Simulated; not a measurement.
Values are calculated unless marked as measured or tabulated.
Nb I, 41 electrons, occupied as [Kr] 4d3.5 5s1.5 (fractional occupations, a model configuration).

Level of theory: Dirac Kohn-Sham, PBE, spin-unpolarised, spherical densities, finite nucleus; open shells fill j = l - 1/2 first; Fermi nuclear charge, rms radius 4.324 fm (a radial shooting solver on a logarithmic mesh with Libxc functionals).

Energy parts (eV):
total: -103949.901
kinetic: 107601.436
electron-nucleus: -250996.272
Hartree: 42678.357
exchange-correlation: -3233.422

Orbitals (lengths in bohr, moments of r in powers of bohr; r(max) is where P^2 peaks):
orbital	occ.	eigenvalue (eV)	<1/r>	<r>	r(max)	small-component weight
1s1/2	2	-18800.32	42.40	0.03609	0.02349	2.23e-02
2s1/2	2	-2630.133	9.626	0.1577	0.1333	4.56e-03
2p1/2	2	-2413.775	9.601	0.1346	0.1039	4.56e-03
2p3/2	4	-2317.998	9.164	0.1391	0.1076	4.42e-03
3s1/2	2	-439.7486	3.275	0.4430	0.3957	1.20e-03
3p1/2	2	-358.2869	3.172	0.4386	0.3833	1.15e-03
3p3/2	4	-342.7739	3.067	0.4491	0.3925	1.11e-03
3d3/2	4	-198.9582	2.871	0.4310	0.3330	9.93e-04
3d5/2	6	-196.0704	2.844	0.4345	0.3357	9.82e-04
4s1/2	2	-59.3922	1.177	1.158	1.032	2.61e-04
4p1/2	2	-36.9201	1.053	1.279	1.106	2.16e-04
4p3/2	4	-34.8123	1.024	1.310	1.131	2.07e-04
4d3/2	3.5	-3.8193	0.6508	2.117	1.473	9.17e-05
4d5/2	0	-3.6556	0.6421	2.148	1.487	8.96e-05
5s1/2	1.5	-4.2929	0.3507	3.650	3.041	2.84e-05
5p1/2	0	-1.3315	0.2482	5.135	4.020	1.37e-05
5p3/2	0	-1.2347	0.2407	5.288	4.135	1.30e-05

The highest occupied level is 4d3/2 at -3.819 eV. The electron density at the nucleus is 8.25e+04 e/bohr^3. Summed over all electrons, <r^2> = 61.70 bohr^2, which gives a Langevin (diamagnetic) susceptibility term of -48.9 x 10^-6 cm^3/mol.

Timing: the calculation behind this took 0.21 s on one thread (processor not recorded).
